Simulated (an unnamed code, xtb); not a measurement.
## Isomers of C6H3BN2 in order of energy

6 gas-phase structures of C6H3BN2, from a drawn sample of its isomers (lower ones may exist). Each was relaxed with GFN2-xTB:

A. `N#CC1=CC=C(C#N)B1`, a singlet
B. `N#CC1=CBC=C1C#N`, a singlet
C. `N#CC1=CC(C#N)=CB1`, a singlet
D. `N#CB1C=CC=C1C#N`, a singlet
E. `N#CB1C=CC(C#N)=C1`, a singlet
F. `N#CC1=C(C#N)C=CB1`, a singlet

Question: Make a reasoned guess at their ranking by r2SCAN-D4/def2-SVP single-point energy.

Answer: Calculated order at r2SCAN-D4/def2-SVP: D (0.000), E (0.069), A (0.462), C (0.581), F (0.593), B (0.698) eV. Less than 1 kcal/mol parts C and F, so the order within that pair means little.

Energies above the lowest of each column, in eV; the last columns are at B3LYP-D3(BJ)/def2-SVP geometries:

```tsv
structure	GFN2-xTB	HF/STO-3G	r2SCAN-D4/def2-SVP	B3LYP-D3(BJ)/def2-SVP	CCSD(T)/def2-SVP + ΔMP2/def2-TZVPP
D	0.402	0.000	0.000	0.000	0.000
E	0.463	0.057	0.069	0.067	0.046
A	0.000	0.504	0.462	0.471	0.513
C	0.091	0.576	0.581	0.575	0.587
F	0.095	0.636	0.593	0.595	0.635
B	0.182	0.692	0.698	0.685	0.705
```

CCSD(T)/def2-SVP + ΔMP2/def2-TZVPP puts D lowest; GFN2-xTB picks A. ΔMP2 is the change of the MP2 energy from the smaller to the larger basis.

Over these structures GFN2-xTB departs from r2SCAN-D4/def2-SVP by 0.395 eV on average once a common shift is removed. The r2SCAN-D4/def2-SVP energy: about 2.4 s on a shared host (unnamed code, xtb 6.7.1).

Hardware for the timed runs behind this: 2 threads of Intel Xeon Platinum 8375C (Ice Lake). The machines were shared, and the unnamed code was a development build.
